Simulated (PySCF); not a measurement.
# SMILES ClB/C=C\[Se-], [C$_{2}$H$_{3}$BClSe]-, charge -1

Molfile (atoms numbered from 1):
```
C2H3BClSe
     RDKit          3D

  8  7  0  0  0  0  0  0  0  0999 V2000
   -2.7997    0.9487    0.6099 Cl  0  0  0  0  0  0  0  0  0  0  0  0
   -1.9509   -0.6342    0.6208 B   0  0  0  0  0  0  0  0  0  0  0  0
   -0.4719   -0.8452    0.6508 C   0  0  0  0  0  0  0  0  0  0  0  0
    0.6242    0.0193    0.6775 C   0  0  0  0  0  0  0  0  0  0  0  0
    0.7711    1.8378    0.6899 Se  0  0  0  0  0  1  0  0  0  0  0  0
   -2.7181   -1.5831    0.6004 H   0  0  0  0  0  0  0  0  0  0  0  0
   -0.1785   -1.9081    0.6516 H   0  0  0  0  0  0  0  0  0  0  0  0
    1.6008   -0.4954    0.6946 H   0  0  0  0  0  0  0  0  0  0  0  0
  1  2  1  0
  2  3  1  0
  3  4  2  0
  4  5  1  0
  2  6  1  0
  3  7  1  0
  4  8  1  0
M  CHG  1   5  -1
M  END
```

Computed, not measured: GIAO B3LYP/def2-SVP magnetisability, rotational g tensor and spin-rotation constants, non-relativistic, gas phase (PySCF). Geometry: PBE0-D3(BJ)/def2-SVP.

The calculation is non-relativistic, which matters for the atoms heavier than Zn. For an ion the centre-of-mass motion in the field is neglected.

(1) How diamagnetic is it, and how anisotropic?

(2) Split it along the inertial axes a, b, c into diamagnetic and paramagnetic parts about the centre of mass, with the quadrupole moment.

(3) And the rotational g tensor?

Answers

(1) Isotropic -1070 × 10⁻³⁰ J/T², or -64.4 × 10⁻⁶ cm³/mol; principal values -1290, -973, -945 × 10⁻³⁰ J/T², anisotropy 332 × 10⁻³⁰ J/T² (root of half the summed squared differences of the principal values). The susceptibility is in cgs units.

(2) 
| axis | χ (10⁻⁶ cm³/mol) | diamagnetic (10⁻⁶ cm³/mol) | paramagnetic (10⁻⁶ cm³/mol) | summed x² of all electrons (Å²) | quadrupole Θ (D Å) |
| --- | --- | --- | --- | --- | --- |
| a | -57.0 | -361.4 | 304.5 | 206.1 | -15.82 |
| b | -58.6 | -921.6 | 863.1 | 74.1 | +6.03 |
| c | -77.7 | -1188.8 | 1111.1 | 11.1 | +9.79 |

Anisotropies 2χaa − χbb − χcc = +22.4 and 2χbb − χaa − χcc = +17.5 × 10⁻⁶ cm³/mol. Θ is traceless in Buckingham's convention.

(3) 
```tsv
axis	rotational constant (GHz)	g	nuclear part	electronic part
a	4.4816	-0.0832	0.5578	-0.6411
b	1.2567	-0.0300	0.4795	-0.5095
c	0.9815	-0.0156	0.4967	-0.5123
```
Asymmetric top; isotopes 11B, 12C, 35Cl, 1H, 80Se; no vibrational averaging.

Timing: the PySCF run behind this (8 atoms in its input) took 9.1 s on one thread of Intel Xeon Platinum 8375C, with a peak memory of 0.66 GiB. The host was shared, so the time is rough.
